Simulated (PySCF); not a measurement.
Co(Cp)(CO)2 (C7H5CoO2), SMILES [C-](->[Co+]<-[C-]#[O+])#[O+].c1c[cH-]cc1 (of its parts, which are bonded in the computed structure), neutral, multiplicity 1. Atoms are numbered in the order given.

```xyz
15

Co     0.0929     0.0561     0.1058
C     -0.3781    -1.6369    -0.9949
C     -0.0142    -0.5986    -1.8893
C     -0.9038     0.4959    -1.6368
C     -1.8708     0.1000    -0.6438
C     -1.5349    -1.2085    -0.2333
H      0.1203    -2.6015    -0.8939
H      0.8101    -0.6107    -2.6011
H     -0.8730     1.4657    -2.1351
H     -2.6834     0.7153    -0.2591
H     -2.0415    -1.7964     0.5322
O      1.1239     2.6926     0.6148
C      0.7128     1.6303     0.4188
O      1.4559    -1.1289     2.3460
C      0.9089    -0.6484     1.4485
```

Coordinates come from a r2SCAN-D4/def2-SVP optimisation. The multiplicity is an assumed one; no other spin state was optimised. The isomer is the one that the SMILES or the coordinates give; other isomers of the formula were not compared.

Calculation: TDA-ωB97X/def2-SVPD (PySCF).

Vertical excitations. The molecule is in vacuum.

Computed UV-visible absorptions:
| state | energy (eV) | λ (nm) | f | main pairs |
|---|---|---|---|---|
| S1 | 2.80 | 443 | 0.000 | HOMO→LUMO 82 % |
| S2 | 2.99 | 415 | 0.005 | HOMO−1→LUMO 87 % |
| S3 | 3.46 | 359 | 0.001 | HOMO−2→LUMO 74 % |
| S4 | 3.97 | 312 | 0.002 | HOMO−1→LUMO+1 55 %, HOMO→LUMO+2 35 % |
| S5 | 4.22 | 294 | 0.006 | HOMO→LUMO+2 38 %, HOMO−1→LUMO+1 35 %, HOMO−2→LUMO 12 % |
| S6 | 4.28 | 290 | 0.000 | HOMO−5→LUMO 85 % |
| T1 | 1.87 | 661 | 0 | HOMO−1→LUMO 85 % |
| T2 | 2.12 | 584 | 0 | HOMO→LUMO 76 %, HOMO−4→LUMO 12 % |
Triplets are in the Tamm–Dancoff approximation.
